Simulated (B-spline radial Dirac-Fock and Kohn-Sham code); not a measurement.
Core and valence levels of Cm²⁰⁺

System: Cm²⁰⁺ in the configuration 1s2 2s2 2p6 3s2 3p6 3d10 4s2 4p6 4d10 4f14 5s2 5p6 5d8; nuclear rms radius 5.8153 fm (A = 247).

Input of the calculation (task.json; shells as n, l, electrons):

```json
{"items": [{
  "Z": 96,
  "q": 20,
  "cfg": [[1, 0, 2], [2, 0, 2], [2, 1, 6], [3, 0, 2], [3, 1, 6], [3, 2, 10], [4, 0, 2], [4, 1, 6], [4, 2, 10], [4, 3, 14], [5, 0, 2], [5, 1, 6], [5, 2, 8]],
  "A": 247,
  "rrms": 5.8153,
  "do": ["binding"]
}]}
```

Run with: `python xray_run.py task.json out`

Method: Dirac-Fock energy differences between relaxed states, corrected for Breit and QED terms. Computed with a radial atomic solver. The model has no electron correlation. Energies are counted from the vacuum level. Subshells whose hole state is unreliable or did not converge are left out.

All terms are in eV, carry their sign (relaxation lowers the binding energy) and add up to the binding energy; ⟨r⟩ is the mean radius of the orbital in the initial state.

| subshell | −ε (Koopmans) | relaxation | Gaunt | retardation | self-energy | vacuum polarisation | binding energy | ⟨r⟩ (bohr) |
| --- | --- | --- | --- | --- | --- | --- | --- | --- |
| 1s | 129640.5 | -98.73 | -617.52 | 60.04 | -406.79 | 108.31 | 128685.8 | 0.013 |
| 2s | 25163.8 | -55.23 | -76.98 | 6.10 | -68.52 | 17.72 | 24986.9 | 0.053 |
| 2p1/2 | 24291.0 | -61.37 | -129.22 | 11.90 | -7.50 | 2.44 | 24107.3 | 0.043 |
| 2p3/2 | 19546.6 | -54.41 | -80.05 | 19.53 | -6.38 | -0.51 | 19424.8 | 0.053 |
| 3s | 6851.9 | -27.63 | -15.66 | 1.27 | -16.13 | 4.18 | 6798.0 | 0.138 |
| 3p1/2 | 6454.6 | -29.32 | -26.07 | 1.94 | -2.20 | 0.64 | 6399.6 | 0.129 |
| 3p3/2 | 5338.0 | -25.58 | -15.68 | 4.03 | -1.73 | -0.16 | 5298.9 | 0.148 |
| 4s | 2151.1 | -9.27 | -3.83 | 0.32 | -4.39 | 1.15 | 2135.1 | 0.298 |
| 4p1/2 | 1968.3 | -9.48 | -6.39 | 0.46 | -0.52 | 0.17 | 1952.6 | 0.296 |
| 4p3/2 | 1665.9 | -7.73 | -3.51 | 1.01 | -0.41 | -0.05 | 1655.2 | 0.331 |
| 4f5/2 | 938.9 | -8.57 | -0.15 | -0.07 | 0.26 | -0.04 | 930.4 | 0.322 |
| 4f7/2 | 924.1 | -8.29 | 0.23 | -0.07 | 0.21 | -0.04 | 916.2 | 0.327 |
| 5s | 812.5 | -1.60 | -1.03 | 0.09 | -1.20 | 0.31 | 809.0 | 0.604 |
| 5p1/2 | 734.2 | -1.54 | -1.63 | 0.11 | -0.13 | 0.04 | 731.1 | 0.621 |
| 5p3/2 | 653.3 | -1.16 | -0.88 | 0.27 | -0.10 | -0.02 | 651.4 | 0.684 |
| 5d | 526.0 | -0.96 | -0.33 | 0.05 | 0.06 | -0.01 | 524.9 | 0.748 |

For the deepest level, K (1s), the Breit terms make up -0.433 % of the binding energy, QED -0.232 % and orbital relaxation -0.077 %.

Spin-orbit splittings: 2p 4682.5 eV, 3p 1100.7 eV, 4p 297.3 eV, 4f 14.18 eV, 5p 79.65 eV.

Going to the tabulated ground configuration of the next ion removes an electron from O4,5 (5d), computed at 524.9 eV. NIST lists 518 ± 4 eV as the ionisation energy of this species (theoretical), -6.86 eV from the computed value. Where a p, d or f shell is open in either ion the computed value averages over both j values and all terms, while the table refers to the lowest levels; that difference holds spin-orbit splitting (largest in heavy or highly charged ions), term energies where several electrons share open shells, and correlation, and it can reach 10 % or more.
